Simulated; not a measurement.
Reactions of Cl₂FH₃SSi₂ (`F[SiH](Cl)S[SiH2]Cl`).

Isolated molecules relaxed with PBE0-D4/def2-TZVP; ΔE leaves out vibrations. CCSD(T)/CBS is the MP2 limit (def2-TZVPP, def2-QZVPP) plus CCSD(T) − MP2 in def2-TZVPP, frozen cores. This one scheme is used for every species. Functionals use def2-TZVPP. B3LYP here is the variant with VWN-RPA as its local correlation; programs differ in this. def2 core potentials past Kr. For Sn outer-core shells are correlated without core-valence functions, which leaves a few kJ/mol of doubt a bond. One conformer a species, not always the lowest. Close contacts that the SMILES don't draw, and that count in the energies: S···B 2.11 Å in `BCS[SiH](F)Cl`.

| reaction | ωB97M-V (kcal/mol) | B3LYP-D4 (kcal/mol) | PBE-D4 (kcal/mol) | ωB97X-V (kcal/mol) | CCSD(T)/CBS(def2) (kcal/mol) |
| --- | --- | --- | --- | --- | --- |
| `F[SiH](Cl)S[SiH2]Cl` + `[CH3][SnH3]` → `Cl[SiH2][SnH3]` + `CS[SiH](F)Cl` | 18.1 | 17.0 | 15.6 | 17.1 | 18.2 |
| `F[SiH](Cl)S[SiH2]Cl` + `CC` → `C[SiH](Cl)S[SiH2]Cl` + `CF` | 41.4 | 41.0 | 39.2 | 40.9 | 42.4 |
| `F[SiH](Cl)S[SiH2]Cl` + `BCS[SiH2]F` → `BCS[SiH](F)Cl` + `F[SiH2]S[SiH2]Cl` | -7.1 | -5.0 | -10.1 | -5.5 | -7.2 |
| `F[SiH](Cl)S[SiH2]Cl` + NH₃ → `N[SiH](F)Cl` + `S[SiH2]Cl` | -2.4 | -1.6 | 0.4 | -2.5 | -1.8 |
| `F[SiH](Cl)S[SiH2]Cl` + `C#CC` → `C#CC[SiH](F)Cl` + `S[SiH2]Cl` | 14.2 | 15.0 | 15.0 | 14.1 | 14.3 |
| `F[SiH](Cl)S[SiH2]Cl` + `C=CC[SiH](F)F` → `C=CC[SiH](F)Cl` + `F[SiH](F)S[SiH2]Cl` | -0.8 | -0.3 | -0.5 | -0.8 | -0.7 |
| `F[SiH](Cl)S[SiH2]Cl` + CH₄ → `C[SiH](Cl)S[SiH2]Cl` + H–F | 32.0 | 32.8 | 29.8 | 32.2 | 30.7 |
| `F[SiH](Cl)S[SiH2]Cl` + H–F → `F[SiH](F)S[SiH2]Cl` + HCl | -11.9 | -11.8 | -9.7 | -12.1 | -11.3 |
| `F[SiH](Cl)S[SiH2]Cl` + `C=C` → `C=C[SiH](Cl)S[SiH2]Cl` + H–F | 30.1 | 30.0 | 27.0 | 30.4 | 28.7 |
| `F[SiH](Cl)S[SiH2]Cl` + H₂O → `O[SiH](F)S[SiH2]Cl` + HCl | -3.8 | -3.7 | -2.0 | -4.0 | -3.3 |

Largest T1 diagnostic: 0.012, for `Cl[SiH2][SnH3]`.

Wall times of runs on species here (2 to 13 atoms): PBE0-D4/def2-TZVPP single point (25 runs), 0.15 to 7 s each on 2 to 4 threads, plus one NVIDIA H100 GPU for 5 of the runs; B97M-V/def2-TZVPP single point (18 runs), 0.45 to 18 s each on 2 to 4 threads; MP2/def2-QZVPP single point (16 runs), 3.7 to 53 s each on 2 to 4 threads, plus one NVIDIA H100 GPU for 6 of the runs; PBE0-D4/def2-TZVP vibrational analysis (18 runs), 0.8 s to 5.9 min each on 2 to 4 threads. They ran on various AMD EPYC and Arm Neoverse processors (where recorded). Some hosts and some GPUs were shared, so the times are rough. The program was a development build.
